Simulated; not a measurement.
Sn V, configuration [Kr] 4d10 (the NIST ground configuration).

Calculated with a radial shooting solver on a logarithmic mesh with Libxc functionals: scalar-relativistic Kohn-Sham, r2SCAN, spin-polarised, spherical densities, finite nucleus; meta-GGA in the generalised Kohn-Sham scheme; Fermi nuclear charge, rms radius 4.6519 fm.

Energy parts (Ry):
| part | energy |
|---|---|
| total | -12348.99978 |
| kinetic | 12893.53589 |
| electron-nucleus | -29717.26855 |
| Hartree | 4803.30773 |
| exchange-correlation | -328.57485 |

Orbitals (lengths in bohr, moments of r in powers of bohr; <r^-3> diverges for s and p1/2):
\begin{tabular}{lrrrrr}
orbital & occ. & eigenvalue (Ry) & <r^-3> & <r> & <1/r> \\ \hline
1s & 2 & -2139.556 & - & 0.02906 & 53.08 \\
2s & 2 & -326.7910 & - & 0.1255 & 12.13 \\
2p & 6 & -293.4628 & 4697 & 0.1096 & 11.65 \\
3s & 2 & -66.04242 & - & 0.3386 & 4.316 \\
3p & 6 & -55.07128 & 873.2 & 0.3372 & 4.103 \\
3d & 10 & -38.21504 & 119.5 & 0.3146 & 3.864 \\
4s & 2 & -13.21046 & - & 0.8201 & 1.686 \\
4p & 6 & -9.88107 & 154.7 & 0.8849 & 1.534 \\
4d & 10 & -5.01644 & 15.05 & 1.065 & 1.241 \\
5s & 0 & -3.32070 & - & 2.031 & 0.6418 \\
5p & 0 & -2.56523 & 21.24 & 2.349 & 0.5483 \\
\end{tabular}

The highest occupied level is 4d at -68.252 eV. For comparison, the ionisation energy in NIST's Atomic Spectra Database is 77.03 eV (measured). In exact Kohn-Sham theory the highest level is minus the ionisation energy, but local and semilocal functionals leave it too shallow, through self-interaction and a potential that decays too fast; potentials with the right tail come closer. Summed over all electrons, <r^2> = 22.54 bohr^2, which gives a Langevin (diamagnetic) susceptibility term of -17.9 x 10^-6 cm^3/mol. The electron density at the nucleus is 1.964e+05 e/bohr^3 (large components only).

The run behind this needed 0.24 s (wall time) on one thread (processor not recorded).
